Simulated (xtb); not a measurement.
xtb input (GFN2-xTB):

```bash
xtb mol.xyz --gfn 2 --ohess tight --chrg 0 --uhf 1
```
mol.xyz:
```
3

La     0.99654348     0.67507054     0.16415114
F     -0.98218405     0.71616523    -1.19676818
F     -0.00173804    -1.33867220     1.02813606
```

Output:

```
-----------------------------------------------------------
     |                   =====================                   |
     |                           x T B                           |
     |                   =====================                   |
     |                         S. Grimme                         |
     |          Mulliken Center for Theoretical Chemistry        |
     |                    University of Bonn                     |
      -----------------------------------------------------------

   xtb is free software: you can redistribute it and/or modify it under
   the terms of the GNU Lesser General Public License as published by
   the Free Software Foundation, either version 3 of the License, or
   (at your option) any later version.

   xtb is distributed in the hope that it will be useful,
   but WITHOUT ANY WARRANTY; without even the implied warranty of
   MERCHANTABILITY or FITNESS FOR A PARTICULAR PURPOSE.  See the
   GNU Lesser General Public License for more details.

   Cite this work as:
   * C. Bannwarth, E. Caldeweyher, S. Ehlert, A. Hansen, P. Pracht,
     J. Seibert, S. Spicher, S. Grimme, WIREs Comput. Mol. Sci., 2020, 11,
     e01493. DOI: 10.1002/wcms.1493

   for GFN2-xTB:
   * C. Bannwarth, S. Ehlert and S. Grimme., J. Chem. Theory Comput., 2019,
     15, 1652-1671. DOI: 10.1021/acs.jctc.8b01176
   for GFN1-xTB:
   * S. Grimme, C. Bannwarth, P. Shushkov, J. Chem. Theory Comput., 2017,
     13, 1989-2009. DOI: 10.1021/acs.jctc.7b00118
   for GFN0-xTB:
   * P. Pracht, E. Caldeweyher, S. Ehlert, S. Grimme, ChemRxiv, 2019, preprint.
     DOI: 10.26434/chemrxiv.8326202.v1
   for GFN-FF:
   * S. Spicher and S. Grimme, Angew. Chem. Int. Ed., 2020, 59, 15665-15673.
     DOI: 10.1002/anie.202004239

   for ALPB and GBSA implicit solvation:
   * S. Ehlert, M. Stahn, S. Spicher, S. Grimme, J. Chem. Theory Comput.,
     2021, 17, 4250-4261. DOI: 10.1021/acs.jctc.1c00471

   for ddCOSMO and CPCM-X implicit solvation:
   * M. Stahn, S. Ehlert, S. Grimme, J. Phys. Chem. A,
     2023, XX, XXXX-XXXX. DOI: 10.1021/acs.jpca.3c04382

   for DFT-D4:
   * E. Caldeweyher, C. Bannwarth and S. Grimme, J. Chem. Phys., 2017,
     147, 034112. DOI: 10.1063/1.4993215
   * E. Caldeweyher, S. Ehlert, A. Hansen, H. Neugebauer, S. Spicher,
     C. Bannwarth and S. Grimme, J. Chem. Phys., 2019, 150, 154122.
     DOI: 10.1063/1.5090222
   * E. Caldeweyher, J.-M. Mewes, S. Ehlert and S. Grimme, Phys. Chem. Chem. Phys.
     2020, 22, 8499-8512. DOI: 10.1039/D0CP00502A

   for sTDA-xTB:
   * S. Grimme and C. Bannwarth, J. Chem. Phys., 2016, 145, 054103.
     DOI: 10.1063/1.4959605

   in the mass-spec context:
   * V. Asgeirsson, C. Bauer and S. Grimme, Chem. Sci., 2017, 8, 4879.
[...]
     2   9 F    0.991 --     1 La   0.759     3 F    0.232
     3   9 F    0.991 --     1 La   0.759     2 F    0.232
 ---------------------------------------------------------------------------

Topologies differ in total number of bonds
Writing topology from bond orders to xtbtopo.mol

molecular dipole:
                 x           y           z       tot (Debye)
 q only:        1.940       1.282       0.326
   full:        1.737       1.148       0.292       5.344
molecular quadrupole (traceless):
                xx          xy          yy          xz          yz          zz
 q only:        3.589       3.756      -0.838      -1.546       4.494      -2.751
  q+dip:        2.738       2.553      -0.808      -2.072       4.641      -1.930
   full:        1.364       0.311      -0.923      -3.794       6.067      -0.441

           -------------------------------------------------
          |                Geometry Summary                 |
           -------------------------------------------------

      molecular mass/u    :      176.9022752
   center of mass at/Å    :        0.6750951       0.4609016       0.1113766
  moments of inertia/u·Å² :        0.9509197E+02   0.9635033E+02   0.1914423E+03
rotational constants/cm⁻¹ :        0.1772771E+00   0.1749619E+00   0.8805595E-01

           -------------------------------------------------
          |               Frequency Printout                |
           -------------------------------------------------
 projected vibrational frequencies (cm⁻¹)
eigval :       -0.00    -0.00    -0.00     0.00     0.00     0.00
eigval :      103.51   212.47   218.73
 reduced masses (amu)
   1: 73.77   2: 64.96   3:103.78   4: 98.60   5: 73.57   6: 20.48   7: 26.18   8: 37.57
   9: 31.79
 IR intensities (km·mol⁻¹)
   1:  3.77   2:  4.49   3:  0.18   4:  4.89   5:  0.60   6:  4.91   7:  4.23   8: 21.19
   9: 23.91
 Raman intensities (Ä⁴*amu⁻¹)
   1:  0.00   2:  0.00   3:  0.00   4:  0.00   5:  0.00   6:  0.00   7:  0.00   8:  0.00
   9:  0.00
 output can be read by thermo (or use thermo option).
 writing <g98.out> molden fake output.
 recommended (thermochemical) frequency scaling factor: 1.0
           -------------------------------------------------
          |             Thermodynamic Functions             |
           -------------------------------------------------

c2v symmetry found (for desy threshold:  0.10E+00) used in thermo

          ...................................................
          :                      SETUP                      :
          :.................................................:
          :  # frequencies                           3      :
          :  # imaginary freq.                       0      :
          :  linear?                             false      :
          :  only rotor calc.                    false      :
          :  symmetry                              c2v      :
          :  rotational number                       2      :
          :  scaling factor                  1.0000000      :
          :  rotor cutoff                   50.0000000 cm⁻¹ :
          :  imag. cutoff                  -20.0000000 cm⁻¹ :
          :.................................................:

    mode    ω/cm⁻¹     T·S(HO)/kcal·mol⁻¹    T·S(FR)/kcal·mol⁻¹   T·S(vib)
   ------------------------------------------------------------------------
       1    103.51    -1.00989 ( 94.84%)    -0.84062 (  5.16%)    -1.00115
       2    212.47    -0.60295 ( 99.69%)    -0.62776 (  0.31%)    -0.60303
       3    218.73    -0.58722 ( 99.73%)    -0.61917 (  0.27%)    -0.58731
   ------------------------------------------------------------------------

   temp. (K)  partition function   enthalpy   heat capacity  entropy
                                   cal/mol     cal/K/mol   cal/K/mol   J/K/mol
 298.15  VIB   6.08                 1130.377      5.527      7.350
         ROT  0.506E+05              888.752      2.981     24.506
         INT  0.308E+06             2019.129      8.508     31.856
Note: The following floating-point exceptions are signalling: IEEE_INVALID_FLAG IEEE_UNDERFLOW_FLAG IEEE_DENORMAL
normal termination of xtb
         TR   0.228E+28             1481.254      4.968     41.400
         TOT                        3500.3833    13.4761    73.2558   306.5022

       T/K    H(0)-H(T)+PV         H(T)/Eh          T*S/Eh         G(T)/Eh
   ------------------------------------------------------------------------
    298.15    0.557822E-02    0.679638E-02    0.348062E-01   -0.280098E-01
   ------------------------------------------------------------------------

         :::::::::::::::::::::::::::::::::::::::::::::::::::::
         ::                  THERMODYNAMIC                  ::
         :::::::::::::::::::::::::::::::::::::::::::::::::::::
         :: total free energy         -10.806591263622 Eh   ::
         ::.................................................::
         :: total energy              -10.778581461377 Eh   ::
         :: zero point energy           0.001218165658 Eh   ::
         :: G(RRHO) w/o ZPVE           -0.029227967904 Eh   ::
         :: G(RRHO) contrib.           -0.028009802246 Eh   ::
         :::::::::::::::::::::::::::::::::::::::::::::::::::::

optimized geometry written to: xtbopt.xyz

           -------------------------------------------------
          | TOTAL ENERGY              -10.778581461377 Eh   |
          | TOTAL ENTHALPY            -10.771785079899 Eh   |
          | TOTAL FREE ENERGY         -10.806591263622 Eh   |
          | GRADIENT NORM               0.000017223670 Eh/α |
          | HOMO-LUMO GAP               1.843913159784 eV   |
           -------------------------------------------------

------------------------------------------------------------------------
------------------------------------------------------------------------
 total:
 SCF:
 ANC optimizer:
 analytical hessian:
```
